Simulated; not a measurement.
System: C4H5GeS (charge 0, doublet). It need not be the lowest isomer of its formula. 
Geometry from a B3LYP-D3(BJ)/def2-TZVP optimisation:
```xyz
11

Ge    -1.7183     0.0693    -0.0673
C      0.2228     0.2074    -0.0224
C      0.9650     1.3583    -0.1635
C      2.3399     1.0709    -0.0762
C      2.7039    -0.2087     0.1203
S      1.2530    -1.1629     0.2094
H     -2.2469    -0.4948     1.2616
H     -2.2580     1.4899    -0.2900
H     -2.1642    -0.8516    -1.2148
H      0.5399     2.3384    -0.3189
H      3.6764    -0.6601     0.2178
```
Charge 0, spin multiplicity 2.

Basis-set convergence of Hartree-Fock and MP2 correlation energies (hartree) with the program. Cores are frozen in the correlated levels unless marked. Open shells are spin-unrestricted. No spin-orbit coupling. The frozen core is the preceding noble-gas configuration, with the filled d and f shells of earlier blocks. No relativistic terms.

The UHF reference is spin-contaminated (<S^2> 0.38 over the pure value in the largest basis). 

| basis | functions | E(HF) | E(corr, MP2) |
|---|---|---|---|
| def2-SVP | 131 | -2626.68129 | -0.69611 |
| def2-TZVPP | 284 | -2627.25670 | -0.86611 |
| def2-QZVPP | 537 | -2627.31617 | -0.92742 |

Extrapolating the two largest sets (X = 3 and 4) as X^-3: E(corr) = (64·(-0.92742) - 27·(-0.86611))/37 = -0.9722 Eh, an estimate of the basis-set limit. The largest set recovers 95.4 % of it, the smallest 71.6 %.
